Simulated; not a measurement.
`NC[SiH2]N` + `[CH3][Ga]([F])[SiH3]` → `N[SiH2][Ga]([F])[SiH3]` + `CCN`  (formal exchange of groups at the Si–C bond)

Computed with an electronic-structure code on PBE0-D4/def2-TZVP structures; ΔE is electronic, products minus reactants. CBS: MP2 limit from def2 TZ/QZ plus the TZ coupled-cluster correction, frozen cores. DFT in def2-TZVPP. For Ga outer-core shells are correlated without core-valence functions, which leaves a few kJ/mol of doubt a bond. Scalar relativity is left out up to krypton. One conformer a species, not always the lowest.

(1) Is it downhill or uphill in electronic energy at CCSD(T)/CBS, and by how much? (Best estimate.)

(2) What do these levels give: ωB97M-V, PBE0, HF/def2-TZVPP, MP2/def2-TZVPP, CCSD/def2-TZVPP, HF/CBS(def2)? (Estimate.)

Largest T1 diagnostic among the species: 0.014.

## Answers

(1) The program gave: Uphill: ΔE = +4.8 kcal/mol.

(2) Computed: ωB97M-V 5.3, PBE0 2.0, HF/def2-TZVPP 3.4, MP2/def2-TZVPP 6.7, CCSD/def2-TZVPP 4.7, HF/CBS(def2) 3.4 kcal/mol.

In def2-TZVPP, CCSD(T) changes the Hartree–Fock value by +1.3 kcal/mol (the triples alone add +0.1 kcal/mol) and MP2 changes it by +3.3 kcal/mol. From PBE to PBE0 (25 % exact exchange), in def2-TZVPP and without D4, ΔE moves by +1.1 kcal/mol.

Wall-clock times of runs on species here: PBE0-D4/def2-TZVP vibrational analysis (2 runs), 47 s to 2.2 min each. They ran on 2 to 4 threads (processor not recorded). Development build of the program.
